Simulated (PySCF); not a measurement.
Compound: Cu(PH3)(SeMe), CH6CuPSe (singlet state).
Bonds: Cu1–P2, Cu1–Se6, Se6–C7. Hydrogens: H3, H4, H5 on P2; H8, H9, H10 on C7.

Method: PBE0-D3(BJ)/def2-SVP geometry optimisation, gas phase (PySCF 2.14.0); density fitting, grid level 1; the optimiser is geomeTRIC in internal coordinates, started from a GFN2-xTB structure with every atom displaced at random (about 0.03 Å).

Step 0: E = -120377.7117 eV
```
atom  x, y, z in Å  |  force x, y, z in eV/Å
Cu1     0.4170   -0.9302    0.1961   -0.213   0.295  -0.679
P2      0.3232   -0.8696    2.3972    0.691  -1.035  -1.504
H3      0.9366    0.1155    3.0956    0.839   1.374   0.659
H4      0.9273   -1.9112    3.1276   -0.076  -0.337   0.147
H5     -0.8601   -0.7688    3.0614   -1.358  -0.109   0.660
Se6     0.3065   -0.7723   -2.1354    0.352  -0.755   0.559
C7     -0.3734    1.0169   -2.4084    0.366  -0.614   2.055
H8     -1.3380    1.1072   -1.9641   -1.148   0.122   0.523
H9     -0.4843    1.1938   -3.4228   -0.007   0.419  -2.534
H10     0.2699    1.7420   -1.9428    0.553   0.641   0.113
```

Problem. Estimate the geometry and energy of step 1. (The exact step hangs on the optimiser's Hessian estimate; all steps are aligned on step 0, rigid shifts and turns removed.)

Solution. E = -120377.9924 eV, largest force 0.330 eV/Å
```
atom  x, y, z in Å  |  force x, y, z in eV/Å
Cu1     0.4088   -0.9213    0.1724   -0.138   0.193  -0.229
P2      0.3393   -0.8633    2.3721    0.109  -0.050   0.100
H3      0.9818    0.1968    3.0737   -0.053  -0.057  -0.064
H4      0.9098   -1.9392    3.1067   -0.036   0.030   0.002
H5     -0.9098   -0.8084    3.0507    0.048  -0.004  -0.045
Se6     0.3194   -0.8104   -2.1061    0.064  -0.089   0.146
C7     -0.3785    1.0100   -2.3666   -0.101  -0.042   0.210
H8     -1.3786    1.1196   -1.9213    0.042  -0.015  -0.048
H9     -0.4580    1.1771   -3.4493    0.039   0.021   0.000
H10     0.2904    1.7623   -1.9279    0.028   0.012  -0.071
```

The energy changes by -0.2808 eV. The first-order estimate −F·Δx gives -0.5650 eV and the mean of the old and new forces, exact on a quadratic surface, -0.2896 eV. The step makes an angle of 46° with the force vector and moves no atom by more than 0.096 Å.

The cost below is that of the whole optimisation. Time: 78 s of wall time; peak memory 0.52 GiB. Hardware: an Arm Neoverse V1 with one thread, no GPU, on a shared host.
